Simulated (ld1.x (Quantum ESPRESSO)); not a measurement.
Cm (Z = 96) PAW: all-electron and pseudo phase curves

curium (Cm), PAW, made with ld1.x (Quantum ESPRESSO) 7.5 (PBE, scalar-relativistic). Core [Xe] 4f14 5d10, reference 5f6.5 6s2 6p6 6d1.5 7s2 7p0. Waves: 6s (bound): rcut 1.90, rcutus 2.05 bohr; 7s (bound): rcut 1.90, rcutus 2.05 bohr; 6p (bound): rcut 2.15, rcutus 2.30 bohr; 7p (bound, empty): rcut 2.15, rcutus 2.30 bohr; 6d (bound): rcut 2.15, rcutus 3.00 bohr; 6d channel at 3.75 Ry: rcut 2.15, rcutus 3.00 bohr; 5f (bound): rcut 1.75, rcutus 1.85 bohr; 5f channel at 2 Ry: rcut 1.75, rcutus 1.85 bohr. Local part: all-electron potential smoothed inside 1.85 bohr (lloc = -1). Core correction: Bessel-smoothed model core inside 1.50 bohr. Augmentation charge: BESSEL, radius 1.75 bohr.

The phase is arctan(r·u′/u) with u = r·R(r), unwrapped; energies in Ry, scanned from -6 to 5 Ry. A pole is an energy at which the radial function vanishes at the test radius. The pseudo phase is shifted by a multiple of π to meet the all-electron one at the reference energy, and phase errors are pseudo minus all-electron; the curves can meet again beyond the range given. Levels narrower than the energy grid can be missing from the lists of poles.

| channel | radius (bohr) | reference energy (Ry) | poles, all-electron | poles, pseudo | unbroken range about the reference energy with phases within 0.05 rad | phase error 1 Ry above the reference energy (rad) |
| --- | --- | --- | --- | --- | --- | --- |
| s | 3.25 | -0.35 | -4.22, 1.36 | -4.22, 1.31, 3.21 | below 2.3 | -0.002 |
| p | 3.25 | -0.09 | -1.91, 2.92 | -1.91, 2.93 | the whole range | +0.001 |
| d | 3.25 | -0.18 | 0.45 | 0.44 | below 2.3 | -0.004 |
| f | 3.25 | -0.64 | -0.61, 3.09 | -0.61, 3.09 | the whole range | -0.000 |

Phases in the f channel:

| E (Ry) | all-electron | pseudo |
| --- | --- | --- |
| -6.00 | 1.450 | 1.450 |
| -5.48 | 1.445 | 1.445 |
| -4.96 | 1.439 | 1.439 |
| -4.44 | 1.432 | 1.432 |
| -3.92 | 1.424 | 1.424 |
| -3.40 | 1.414 | 1.414 |
| -2.88 | 1.403 | 1.403 |
| -2.36 | 1.387 | 1.387 |
| -1.84 | 1.367 | 1.367 |
| -1.32 | 1.335 | 1.335 |
| -0.80 | 1.224 | 1.224 |
| -0.28 | -1.831 | -1.831 |
| 0.24 | -1.946 | -1.946 |
| 0.76 | -2.187 | -2.187 |
| 1.28 | -3.158 | -3.158 |
| 1.80 | -4.282 | -4.282 |
| 2.32 | -4.561 | -4.561 |
| 2.84 | -4.675 | -4.675 |
| 3.36 | -4.748 | -4.748 |
| 3.88 | -4.815 | -4.816 |
| 4.40 | -4.903 | -4.908 |
| 4.92 | -5.089 | -5.112 |

Run time: the calculation behind this needed 2.6 s (wall time) on one thread (processor not recorded).
